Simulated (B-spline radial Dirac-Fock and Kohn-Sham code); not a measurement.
**Bk⁺: non-radiative channels of the N7 vacancy**

System: Bk⁺, [Rn] 5f9 7s1.

Input file task.json (cfg lists n, l and occupation; rrms is the nuclear radius in fm):

```json
{"items": [{
  "Z": 97,
  "q": 1,
  "cfg": [[1, 0, 2], [2, 0, 2], [2, 1, 6], [3, 0, 2], [3, 1, 6], [3, 2, 10], [4, 0, 2], [4, 1, 6], [4, 2, 10], [4, 3, 14], [5, 0, 2], [5, 1, 6], [5, 2, 10], [5, 3, 9], [6, 0, 2], [6, 1, 6], [7, 0, 1]],
  "A": 247,
  "rrms": 5.8153,
  "do": ["binding", "quiet", "decay"],
  "holes": ["K", "L1", "L2", "L3", "M1", "M2", "M3", "M4", "M5", "N1", "N2", "N3", "N4", "N5", "N6", "N7"]
}]}
```

Command: `python xray_run.py task.json out`

Method: independent-particle rates on relativistic LDA orbitals of the hole state (multipoles up to L = 3, Coulomb Auger matrix elements, transition energies from Dirac-Fock). Computed with an atomic code on a B-spline grid. Kinetic energies are configuration averages from the vacuum level; the two-hole energies are estimated from single-hole states.

```csv
transition,kinetic energy (eV),width (meV),share (%)
N7-O1O7,65.02,44.1,6.7
N7-O3O4,83.66,52.8,8.0
N7-O3O5,96.87,120,18.3
N7-O2O7,142.1,41.2,6.3
N7-O4O5,210.7,11.1,1.7
N7-O3O7,219.9,74.3,11.3
N7-O4O7,335.2,64.3,9.8
N7-O5O7,347.4,86.4,13.1
N7-O6O7,468.4,36.5,5.5
N7-O7O7,470.0,37.8,5.7
```

The listed channels hold 86 % of the non-radiative rate. Summed by principal shells, of 0.658 eV in all: NOO 92.3 %, NOP 7.5 %.
